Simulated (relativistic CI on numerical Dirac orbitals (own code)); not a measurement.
**Db85+: sensitivity of the levels to the model**

Base calculation: Dirac-Coulomb-Breit CI, orbitals from a KLI potential per configuration, model QED (radiative potential, 1s self-energy scaled to tabulated hydrogen-like ionisation energies), unscaled Slater integrals.

Configuration list (outside the closed core [Ne]): 3s²3p⁶3d², 3s²3p⁵3d³, 3s3p⁶3d³, 3s²3p⁶3d4s, 3s²3p⁶3d4p, 3s²3p⁶3d4d, 3s²3p⁵3d²4s, 3s²3p⁶3d4f, 3s²3p⁵3d²4p, 3s²3p⁶4s², 3s²3p⁵3d²4d, 3p⁶3d⁴, 3p⁵3d⁵, 3p⁵3d⁴4s. Double excitations out of closed p, d and f shells are left out; levels of such configurations are missing from the list, as are those of other unlisted configurations, and high levels can miss mixing partners. These lack a partner that the ground configuration has and come out too high: 3s²3p⁵3d²4p, 3s²3p⁵3d²4d.

Variants: (1) Breit term removed; (2) only the first 3 configurations. Shifts of the energy above 3s²3p⁶3d² ³F2, in eV, for the lowest level and the first level of each name with at least 55 % of one term (blank where a level changes its place among those of its configuration and J or its character, or is not in the variant):

| Level | Base | Δ(1) | Δ(2) |
| --- | --- | --- | --- |
| 3s²3p⁶3d² ³F2 | 0.00 | 0.00 | 0.00 |
| 3s²3p⁶3d² ³P0 | 40.66 | -3.40 | +0.21 |
| 3s²3p⁶3d² ³F3 | 378.97 | +7.08 | -0.10 |
| 3s²3p⁶3d² ¹G4 | 400.02 | +9.74 | -0.11 |
| 3s²3p⁶3d² ³P1 | 405.34 | +3.69 | -0.07 |
| 3s²3p⁶3d² ³F4 | 770.11 | +14.71 | -0.18 |
| 3s²3p⁶3d² ¹S0 | 824.28 | +8.62 | +0.05 |
| 3s²3p⁵3d³ ³I°7 | 1201.97 | +26.03 | -0.77 |

At this charge energies of transitions that change n are usually good to better than 1 %, and those within a shell (Δn = 0) to a few per cent.

Ionisation energy from the two ground configurations alone: base 12483.7 eV; Breit term removed 12499.8 eV. The NIST ASD value (theoretical) is 12480 eV.

LS names give the leading component of a level, which can be under half, so a name can repeat, a term be missing and a line seem to break the LS rules.

Run times: 3 timed runs behind this needed 0.21 to 1.2 s of wall time each, on one thread of Arm Neoverse V1. The hosts were shared, so the times are rough.
